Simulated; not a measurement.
A set of 12 reactions (redistribution), with CCSD(T)/CBS values in kJ/mol:

```csv
reaction,ΔE
`N[SiH2][SiH](O)F` + `CO[SiH](N)O` → `N[SiH2]O[SiH](N)O` + `C[SiH](O)F`,-260.3
`C[Si](F)(F)[SiH3]` + `O=C=NB(F)F` → `C[Si](F)(F)N=C=O` + `FB(F)[SiH3]`,-6.1
`OBO` + `Cl[SiH2][O][GeH3]` → `OB(O)[O][GeH3]` + `[SiH3]Cl`,-6.0
`C[SiH](Cl)I` + `NCC(=O)[SeH]` → `NC[SiH](Cl)I` + `CC(=O)[SeH]`,28.2
`CO[SiH](Cl)OC` + `C[BH][AlH2]` → `CO[SiH2]Cl` + `CO[B](C)[AlH2]`,-29.0
`[OH][Al]([O][SiH3])[O][SiH3]` + `[OH][In]([F])[SH]` → `[OH][Al]([F])[O][SiH3]` + `[OH][In]([SH])[O][SiH3]`,-15.2
`C#CBN` + `[NH2][Zr]([OH])([F])[F]` → `C#CBO` + `[NH2][Zr]([NH2])([F])[F]`,70.8
`CC[Si](N)(N)Cl` + `N[SiH](O)Cl` → `N[SiH](N)Cl` + `CC[Si](N)(O)Cl`,-2.8
`C#CBN` + `F[SiH2]P` → `C#CBP` + `N[SiH2]F`,56.1
`C=C[SiH2][SiH2]S` + `C[SiH](F)[GeH3]` → `C[SiH2][SiH2]S` + `C=C[SiH](F)[GeH3]`,3.2
`CC[O][InH][Cl]` + `CC/C=[CH]/[AlH2]` → `CC[O][In]([CH3])[Cl]` + `C/C=[CH]/[AlH2]`,-36.8
`[O]=[V]([OH])([F])[F]` + `B[SiH](O)OC` → `C[O][V](=[O])([OH])[F]` + `B[SiH](O)F`,-41.8
```

Program: an electronic-structure code. Geometries: PBE0-D4/def2-TZVP. ΔE: electronic, gas phase. CCSD(T)/CBS adds triple-zeta CCSD(T) − MP2 to the extrapolated MP2 energy (def2 sets, frozen cores). This one scheme is used for every species. Double bonds are as drawn, so ΔE can hold a change between cis and trans. DFT in def2-TZVPP. B3LYP here is the variant with VWN-RPA as its local correlation; programs differ in this. def2 core potentials past Kr. For Ge, I, In, Se, V, Zr outer-core shells are correlated without core-valence functions, which leaves a few kJ/mol of doubt a bond. Scalar relativity is left out up to krypton. One conformer a species, not always the lowest.

**Question.** Give the mean, mean absolute and largest difference (level minus CCSD(T)/CBS, kJ/mol) for: PBE-D4, r2SCAN-D4, ωB97X-V, r2SCAN, PBE0, B3LYP, HF/def2-TZVPP, SCS-MP2/def2-TZVPP, CCSD/def2-TZVPP, CCSD(T)/def2-TZVPP, HF/def2-QZVPP, MP2/def2-QZVPP, HF/CBS(def2), MP2/CBS(def2). (Estimate.)

**Answer.** Computed: 
| level | mean | mean absolute | largest |
| --- | --- | --- | --- |
| PBE-D4 | 4.6 | 8.1 | 31.1 |
| r2SCAN-D4 | 2.7 | 4.2 | 10.5 |
| ωB97X-V | 3.8 | 4.7 | 14.6 |
| r2SCAN | 2.6 | 4.3 | 10.6 |
| PBE0 | 3.9 | 6.9 | 21.6 |
| B3LYP | 2.9 | 5.1 | 16.0 |
| HF/def2-TZVPP | 2.7 | 6.7 | 15.7 |
| SCS-MP2/def2-TZVPP | -0.2 | 1.3 | -4.8 |
| CCSD/def2-TZVPP | 0.8 | 2.2 | 8.3 |
| CCSD(T)/def2-TZVPP | 0.2 | 1.7 | 4.5 |
| HF/def2-QZVPP | 2.7 | 6.8 | 15.6 |
| MP2/def2-QZVPP | -1.6 | 3.0 | -13.0 |
| HF/CBS(def2) | 2.7 | 6.8 | 15.7 |
| MP2/CBS(def2) | -1.6 | 3.5 | -13.3 |

The largest T1 diagnostic in the set is 0.032, for `[O]=[V]([OH])([F])[F]` (customary mark 0.02).

CCSD(T)/CBS is a level of theory with its own doubt, and the functionals carry their triple-zeta basis error, so these figures describe this set and don't rank the functionals.

Wall times of runs on species here (5 to 15 atoms): PBE-D4/def2-TZVPP single point (47 runs), 1 to 23 s each on 2 to 8 threads, plus one NVIDIA H100 GPU for 6 of the runs; wB97X-V/def2-TZVPP single point (47 runs), 2.8 to 22 s each on 2 to 8 threads, plus one NVIDIA H100 GPU for 6 of the runs; CCSD(T)/def2-QZVPP single point (4 runs), 9.5 s to 2.6 min each on 2 threads, plus one NVIDIA H100 GPU for 3 of the runs; PBE0-D4/def2-TZVP vibrational analysis (35 runs), 13 s to 7.6 min each on 2 to 8 threads, plus one NVIDIA H100 GPU for 3 of the runs. They ran on various AMD EPYC, Arm Neoverse and Intel Xeon processors (where recorded). Some hosts and some GPUs were shared, and the program was a development build.
